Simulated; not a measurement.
Coulomb parameter of the 5d shell of the iridium ion Ir3+ in the model configuration [Xe] 4f14 5d5 6s1, as a second difference U = [E(n + 1) + E(n - 1) - 2 E(n)] / (1)^2 with all orbitals relaxed. "Bare": the charge of the atom changes with n. "Screened": the 6s shell takes up the change at fixed total charge, which measures U(5d,5d) + U(6s,6s) - 2 U(5d,6s). All-electron calculation, Dirac Kohn-Sham, PBE, spin-unpolarised, spherical densities, finite nucleus; open shells are shared between the two j in proportion to 2j + 1; Fermi nuclear charge, rms radius 5.4032 fm. Program: a radial shooting solver on a logarithmic mesh with Libxc functionals. Estimate both.

Answer. U(bare) = 13.277 eV, U(screened by 6s) = 1.256 eV.

Run times: 5 timed runs behind this took 0.17 to 0.18 s of wall time each (median 0.18 s), on one thread (processor not recorded).
